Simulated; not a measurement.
`CC(=O)CC(=O)c1ccccc1` + `C#N` → `N#Cc1ccccc1` + `CC(=O)CC=O`  (formal exchange of groups at a C–C bond)

Gas-phase electronic energies from the program, PBE0-D4/def2-TZVP geometries. CBS: MP2 limit from def2 TZ/QZ plus the TZ coupled-cluster correction, frozen cores. This one scheme is used for every species. DFT in def2-TZVPP. B3LYP here is the variant with VWN-RPA as its local correlation; programs differ in this. Each species was taken in one conformer, which may not be the lowest.

(1) Is it downhill or uphill in electronic energy at CCSD(T)/CBS, and by how much? (Best estimate.)

(2) What do these levels give: PBE-D4, PBE0-D4, ωB97X-V, ωB97M-V, PBE, r2SCAN, PBE0, B3LYP, HF/def2-TZVPP, MP2/def2-TZVPP, MP2/def2-QZVPP, MP2/CBS(def2)? (An estimate is asked.)

Largest T1 diagnostic among the species: 0.015.

Answers

(1) The program gave: Uphill: ΔE = +2.7 kcal/mol.

(2) The program gave: PBE-D4 0.7, PBE0-D4 0.8, ωB97X-V 1.7, ωB97M-V 2.1, PBE -1.6, r2SCAN 0.4, PBE0 -1.2, B3LYP -2.3, HF/def2-TZVPP -2.7, MP2/def2-TZVPP 2.8, MP2/def2-QZVPP 2.7, MP2/CBS(def2) 2.8 kcal/mol.

The D4 term adds +3.4 kcal/mol with B3LYP and +2.1 kcal/mol with PBE0; it sums over pairs of atoms, weighted by their polarisabilities, and B3LYP, whose exchange is more repulsive, gets the larger term. In def2-TZVPP, CCSD(T) changes the Hartree–Fock value by +5.4 kcal/mol (the triples alone add +1.0 kcal/mol) and MP2 changes it by +5.5 kcal/mol.

Wall-clock times of runs on species here (3 to 22 atoms): PBE0-D4/def2-TZVPP single point (4 runs), 0.3 to 7 s each on 2 to 4 threads, plus one NVIDIA H100 GPU for 2 of the runs; PBE0-D4/def2-TZVP vibrational analysis (3 runs), 3.6 s to 1.9 min each on 2 to 4 threads, plus one NVIDIA H100 GPU for one of the runs. They ran on AMD EPYC 7R13 or Intel Xeon 6975P-C (where recorded). Some hosts and some GPUs were shared, so the times are rough. The program was a development build.
